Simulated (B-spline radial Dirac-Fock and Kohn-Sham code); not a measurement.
Method: Dirac-Fock energy differences between relaxed states, corrected for Breit and QED terms. Computed with a radial atomic solver. The model has no electron correlation.

Question: Identify the element and charge state from the binding energies below (tabulated ground configuration; the least bound level is included).

```
level  binding energy (eV)
   L1               4713.8
   M2                824.0
   M3                777.2
   N3                115.4
   N4                40.60
   N5                39.38
 O2,3                 7.62
```

Answer: Sb: Z = 51 with 51 electrons, [Kr] 4d10 5s2 5p3.

Question: An atom or ion in its tabulated ground configuration has these computed binding energies (the last is its least bound level). Which is it?

```
level  binding energy (eV)
   2s               6932.5
2p3/2               6101.9
   3s               1807.0
3p1/2               1642.8
   4s                632.7
4p3/2                545.2
   4d                438.4
```

Answer: Ce¹⁶⁺: Z = 58 with 42 electrons, [Kr] 4d6.

Question: An atom or ion in its tabulated ground configuration has these computed binding energies (the last is its least bound level). Which is it?

| level | binding energy (eV) |
| --- | --- |
| 1s | 76247.1 |
| 2p1/2 | 12965.0 |
| 2p3/2 | 11355.8 |
| 3p3/2 | 2695.2 |
| 3d5/2 | 2180.2 |
| 4p1/2 | 721.7 |
| 5d | 120.6 |

Answer: Ir⁸⁺: Z = 77 with 69 electrons, [Xe] 4f14 5d1. The hydrogen-like estimate √(E/Ry) = 74.9 for the K level lies 2.1 below Z (screening lowers it, relativity raises it); the outermost level, at 120.6 eV, fixes the charge.

Question: Identify the element and charge state from the binding energies below (tabulated ground configuration; the least bound level is included).

| level | binding energy (eV) |
| --- | --- |
| K | 26262.4 |
| L1 | 5414.6 |
| L2 | 5154.0 |
| L3 | 4991.2 |
| M1 | 2107.6 |
| M2,3 | 2007.3 |

Answer: Pd³³⁺: Z = 46 with 13 electrons, [Ne] 3s2 3p1. The hydrogen-like estimate √(E/Ry) = 43.9 for the K level lies 2.1 below Z (screening lowers it, relativity raises it); the outermost level, at 2007.3 eV, fixes the charge.

Question: Identify the element and charge state from the binding energies below (tabulated ground configuration; the least bound level is included).

```
level  binding energy (eV)
    K             181174.4
   L1              42659.6
   L2              41672.9
   M1              16369.6
   M2              15954.7
   M3              13613.5
 M4,5              12877.1
```

Answer: Hs⁸⁷⁺: Z = 108 with 21 electrons, [Ar] 3d3. The hydrogen-like estimate √(E/Ry) = 115.4 for the K level lies 7.4 above Z (screening lowers it, relativity raises it); the outermost level, at 12877.1 eV, fixes the charge.
